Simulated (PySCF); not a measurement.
Compound: C8H9FN (charge +1).
SMILES with atom numbers: `[CH3:1][n+:2]1[cH:3][cH:4][c:5](/[CH:6]=[CH:7]/[F:8])[cH:9][cH:10]1` (hydrogens: H11, H12, H13 on C1; H14 on C3; H15 on C4; H16 on C6; H17 on C7; H18 on C9; H19 on C10)

Theory: PySCF, PBE0-D3(BJ)/def2-SVP geometry optimisation, gas phase.

Task: Give the optimised bond lengths and angles.

Result: 
```json
{"bond": "C1–N2", "length (pm)": "146.5", "order": "single"}
{"bond": "N2–C3, N2–C10", "length (pm)": "135.1", "order": "aromatic"}
{"bond": "C3–C4, C9–C10", "length (pm)": "137.4", "order": "aromatic"}
{"bond": "C4–C5, C5–C9", "length (pm)": "141.2", "order": "aromatic"}
{"bond": "C5–C6", "length (pm)": "144.3", "order": "single"}
{"bond": "C6=C7", "length (pm)": "134.5", "order": "double"}
{"bond": "C7–F8", "length (pm)": "130.1", "order": "single"}
{"bond": "C1–H11, C1–H12, C1–H13", "length (pm)": "109.7", "order": "single"}
{"bond": "C3–H14, C10–H19", "length (pm)": "109.1", "order": "single"}
{"bond": "C4–H15, C9–H18", "length (pm)": "109.1", "order": "single"}
{"bond": "C6–H16", "length (pm)": "109.3", "order": "single"}
{"bond": "C7–H17", "length (pm)": "109.5", "order": "single"}
```

Bonds in one row agree within 1 pm and their mean is given. Orders are formal, as drawn. A selection of angles:
```json
{"angle": "C1–N2–C3", "degrees": "120.8"}
{"angle": "C1–N2–C10", "degrees": "119.5"}
{"angle": "C3–N2–C10", "degrees": "119.7"}
{"angle": "N2–C3–C4", "degrees": "121.5"}
{"angle": "C3–C4–C5", "degrees": "120.6"}
{"angle": "C4–C5–C6", "degrees": "124.7"}
{"angle": "C4–C5–C9", "degrees": "116.1"}
{"angle": "C6–C5–C9", "degrees": "119.2"}
{"angle": "C5–C6–C7", "degrees": "124.7"}
{"angle": "C6–C7–F8", "degrees": "121.2"}
```

Dihedral angles: C4–C5–C6–C7 0° (synperiplanar); C5–C6–C7–F8 180° (antiperiplanar). The mirror-image conformer, all signs reversed, is as good.

C6 (alkene CH carbon) is planar (angles 124.7°, 118.0° and 117.3°, sum 360.0°, 0.00 Å off the plane of its three neighbours). C5 (substituted aromatic carbon) is planar (angles 124.7°, 119.2° and 116.1°, sum 360.0°, 0.00 Å off the plane of its three neighbours). C7 (vinylic C–F carbon) is planar (angles 126.0°, 121.2° and 112.8°, sum 360.0°, 0.00 Å off the plane of its three neighbours). The C–C distances run from 1.345 Å (C6=C7, drawn double) to 1.443 Å (C5–C6, drawn single), a spread of 0.098 Å. C4 (aromatic CH carbon) is planar (angles 121.9°, 120.6° and 117.6°, sum 360.0°, 0.00 Å off the plane of its three neighbours). C3 (aromatic CH next to a ring nitrogen) is planar (angles 122.0°, 121.5° and 116.5°, sum 360.0°, 0.00 Å off the plane of its three neighbours). Of the pairs four or more bonds apart, H13···H14 is among the closest relative to their van der Waals radii: 2.20 Å, 92 % of the sum of Bondi's values.

Point group: near Cs, missed by 0.24 Å at most; the miss may be what the optimiser left on a soft mode. No PBE0-D3(BJ)/def2-SVP frequencies stand behind this structure, so it isn't proved a minimum.

Time: 82 s of wall time; peak memory 0.84 GiB. Hardware: one thread of an Arm Neoverse V2, shared host with 96 logical CPUs at a one-minute load of 52. This is the geometry optimisation.
